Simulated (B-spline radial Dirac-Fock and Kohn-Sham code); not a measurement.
## Electron momentum distribution of Ac⁸⁴⁺: Compton profiles

System: Ac⁸⁴⁺, configuration [He] 2s2 2p1.

Level of theory: the impulse approximation on relativistic Hartree-Fock (Dirac-Fock) wave functions, averaged over the configuration; a radial finite-basis atomic code. pz is in atomic units of momentum; subshell profiles are per electron, for a selection of subshells; open shells are spread over both j values by their weights.

| pz | J total | J 1s1/2 | J 2p1/2 | J 2p3/2 |
| --- | --- | --- | --- | --- |
| 0 | 0.08338 | 0.00778 | 0.0129 | 0.0150 |
| 1.2 | 0.08314 | 0.00778 | 0.0129 | 0.0150 |
| 1.4 | 0.08306 | 0.00778 | 0.0129 | 0.0150 |
| 1.6 | 0.08296 | 0.00778 | 0.0129 | 0.0150 |
| 1.8 | 0.08285 | 0.00777 | 0.0129 | 0.0150 |
| 2 | 0.08273 | 0.00777 | 0.0129 | 0.0150 |
| 2.5 | 0.08236 | 0.00777 | 0.0129 | 0.0150 |
| 3 | 0.08191 | 0.00776 | 0.0129 | 0.0150 |
| 4 | 0.08080 | 0.00774 | 0.0129 | 0.0150 |
| 5 | 0.07940 | 0.00772 | 0.0129 | 0.0150 |
| 7 | 0.07582 | 0.00767 | 0.0129 | 0.0149 |
| 10 | 0.06896 | 0.00756 | 0.0127 | 0.0147 |
| 15 | 0.05562 | 0.00729 | 0.0122 | 0.0137 |
| 20 | 0.04281 | 0.00694 | 0.0111 | 0.0120 |
| 30 | 0.02498 | 0.00606 | 0.00795 | 0.00766 |
| 40 | 0.01634 | 0.00509 | 0.00492 | 0.00409 |
| 60 | 0.009160 | 0.00330 | 0.00159 | 0.000978 |
| 100 | 0.003255 | 0.00124 | 0.000202 | 7.26e-05 |

J(0) = 0.08338. The 2s1/2 subshell gives the largest part, 64 %.

Mean momentum ⟨p⟩ by subshell (a.u.): 1s1/2 105, 2s1/2 38.9, 2p1/2 50.2, 2p3/2 41.6.

Values without a named source are computed, but for edge energies of neutral atoms, which are taken from tables.
